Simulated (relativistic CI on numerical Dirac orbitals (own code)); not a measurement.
## Th15+: sensitivity of the levels to the model

Base calculation: Dirac-Coulomb-Breit CI, separate exchange-only KLI orbitals for each configuration, QED by a radiative potential, unscaled Slater integrals.

CI space (outside the closed core [Kr] 4d10): 4f¹⁴5s²5p⁶5d⁷, 4f¹⁴5s²5p⁶5d⁶5f, 4f¹⁴5s²5p⁵5d⁸, 4f¹⁴5s²5p⁶5d⁶6s, 4f¹⁴5s²5p⁴5d⁹, 4f¹⁴5s²5p⁶5d⁶6p, 4f¹⁴5s²5p⁶5d⁶5g, 4f¹⁴5s²5p⁶5d⁵6s², 4f¹⁴5s5p⁶5d⁸, 4f¹⁴5s²5p⁶5d⁵5f6s, 4f¹⁴5s²5p⁶5d⁶6d, 4f¹⁴5s²5p⁶5d⁵6p², 4f¹⁴5s²5p⁶5d⁶7s, 4f¹⁴5p⁶5d⁹, 4f¹⁴5s5p⁵5d⁹, 4f¹³5s²5p⁶5d⁸. Levels of other configurations are missing.

The lowest level and the first level of each name with at least 55 % of one term (blank where a level has no safe partner in the second run):

| Level | Base (cm⁻¹) | Shift (cm⁻¹) |
| --- | --- | --- |
| 4f¹⁴5s²5p⁶5d⁷ ⁴F9/2 | 0 | 0 |
| 4f¹⁴5s²5p⁶5d⁷ ⁴F7/2 | 55436 | -142 |
| 4f¹⁴5s²5p⁶5d⁷ ⁴P5/2 | 72186 | -146 |
| 4f¹⁴5s²5p⁶5d⁷ ²H11/2 | 85029 | -139 |
| 4f¹⁴5s²5p⁶5d⁷ ²F5/2 | 99579 | -130 |
| 4f¹⁴5s²5p⁶5d⁷ ²D3/2 | 122514 | -186 |
| 4f¹⁴5s²5p⁶5d⁷ ²H9/2 | 142076 | -281 |
| 4f¹⁴5s²5p⁶5d⁷ ²F7/2 | 147216 | -269 |
| 4f¹⁴5s²5p⁶5d⁶6s ⁶D7/2 | 660306 | -1901 |
| 4f¹⁴5s²5p⁶5d⁶6s ⁴H13/2 | 685238 | -1893 |
| 4f¹⁴5s²5p⁶5d⁶6s ²I13/2 | 756345 | -2030 |
| 4f¹⁴5s²5p⁶5d⁶6s ²I11/2 | 761724 | -2025 |

At this charge energies of transitions that change n are usually good to better than 1 %, and those within a shell (Δn = 0) to a few per cent. Terms inside the open d or f shell come out 10 to 20 % too wide with unscaled integrals. Levels and lines within the n = 5 or 6 shells can be off by up to 10 % or somewhat more, and those that change n by about 2 %, since core polarisation is missing.

(1) One thing was changed in a second run, which moved the levels as shown. Which?
A. QED terms removed
B. Breit term removed
C. configuration mixing switched off
D. valence Slater integrals scaled by 0.9
E. one mean potential for all configurations

Answers

(1) A. QED terms removed. QED shifts follow the density of s (and p1/2) electrons at the nucleus, so configurations move by their count of such electrons; where none moves, the smaller shifts of p3/2 electrons and of j = l + 1/2 against j = l − 1/2 set the pattern.

LS names give the leading component of a level, which can be under half, so a name can repeat, a term be missing and a line seem to break the LS rules.

Cost: of two timed runs behind this, the shorter needed 2.5 s of wall time and the longer 2.9 s, on one thread (processor not recorded).
